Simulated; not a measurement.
CH7NOSSi (`CO[SiH](N)S`) from Hartree–Fock to CCSD(T)

| atom | x (Å) | y (Å) | z (Å) |
| --- | --- | --- | --- |
| C1 | 1.2703 | -1.4638 | 0.7602 |
| O2 | 0.5944 | -0.2316 | 0.8704 |
| Si3 | -0.2162 | 0.4711 | -0.3679 |
| N4 | -0.8071 | 2.0158 | 0.0070 |
| S5 | -1.8578 | -0.8344 | -0.7818 |
| H6 | 1.9377 | -1.4822 | -0.1095 |
| H7 | 0.5660 | -2.2977 | 0.6735 |
| H8 | 1.8702 | -1.6055 | 1.6606 |
| H9 | 0.6941 | 0.6034 | -1.5337 |
| H10 | -0.1926 | 2.8140 | 0.0145 |
| H11 | -1.5803 | 2.1272 | 0.6425 |
| H12 | -2.2786 | -0.1161 | -1.8360 |

Charge 0, multiplicity 1. The structure was optimised at the PBE0-D4/def2-TZVP level. It is one conformer, not always the lowest. Frozen core, restricted reference. CBS rows extrapolate triple and quadruple zeta; past MP2 they add the triple-zeta difference.

```tsv
basis	HF (Eh)	MP2 corr.	CCSD corr.	(T)	CCSD(T) total
def2-SVP	-857.46951	-0.72272	-0.77924	-0.01978	-858.26853
def2-TZVPP	-857.92784	-0.92481	-0.97394	-0.03812	-858.93990
def2-QZVPP	-857.95717	-0.99659	–	–	–
CBS(def2)	-857.96121	-1.04977	-1.09890	as TZ	-859.09823
```

Wall times of runs on this molecule (12 atoms): PBE0-D4/def2-SVP single point, 0.45 s; CCSD(T)/def2-SVP single point, 1.9 s; PBE0-D4/def2-TZVP relaxation, 22 s; PBE0-D4/def2-TZVP vibrational analysis, 72 s. They ran on 4 threads of AMD EPYC 9R45. The hosts were shared, and the program was a development build.
